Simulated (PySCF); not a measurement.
ClK, charge +1, doublet, at a GFN2-xTB geometry (such geometries of metal compounds can be far from the true shape) (a state made from the parent by changing its charge; the spin is typed, not shown lowest); M06L/def2-TZVP (PySCF).

Starting point, a job that works:

The PySCF input:
```python
from pyscf import gto, scf, dft

mol = gto.Mole()
mol.atom = '''
    K    -0.000000   -0.000000   -1.529491
    Cl    0.000000    0.000000    1.709431
'''
mol.basis = 'def2-tzvp'
mol.charge = 1
mol.spin = 1
mol.verbose = 4
mol.build()

mf = dft.UKS(mol)
mf.xc = 'm06l'
mf.kernel()
```

It converges to -1059.89267 Eh.

Edit:
```diff
 mf.xc = 'm06l'
+mf.disp = 'd3-bj'
 mf.kernel()
```

### Question
Predict the outcome of the edited job.

### Answer
The dispersion key is misspelt. The program stops before any SCF cycle: `ValueError: Unknown dispersion version d3-bj.`.

Edit:
```diff
 mol.atom = '''
-    K    -0.000000   -0.000000   -1.529491
-    Cl    0.000000    0.000000    1.709431
+K    -0.00000000   -0.00000000   -2.89031955
+Cl    0.00000000    0.00000000    3.23035716
 '''
```

### Question
Predict the outcome of the edited job.

### Answer
Coordinates in bohr were typed where the program reads ångström. The run ends without an error, but with the wrong result: -1059.88785 Eh against -1059.89267 Eh for the correct input (3.03 kcal/mol). Signs: nuclear repulsion 27.93 Eh in place of 52.77 Eh.

Edit:
```diff
 mol.atom = '''
-    K    -0.000000   -0.000000   -1.529491
-    Cl    0.000000    0.000000    1.709431
+K    -0,00000000   -0.00000000   -1.52949124
+Cl    0.00000000    0.00000000    1.70943139
 '''
```

### Question
What happens when this is run?

### Answer
A coordinate of atom 1 has a decimal comma. The run ends without an error, but with the wrong result: -1059.58255 Eh against -1059.89267 Eh for the correct input (194.6 kcal/mol). Signs: nuclear repulsion 99.99 Eh in place of 52.77 Eh.

Edit:
```diff
 mol.atom = '''
-    K    -0.000000   -0.000000   -1.529491
-    Cl    0.000000    0.000000    1.709431
+K    -0.00000000   -0.00000000
+Cl    0.00000000    0.00000000    1.70943139
 '''
```

### Question
What happens when this is run?

### Answer
The z coordinate of atom 1 was lost. The program stops before any SCF cycle: `ValueError: Zmatrix format error at L1 Cl    0.00000000    0.00000000    1.70943139`.
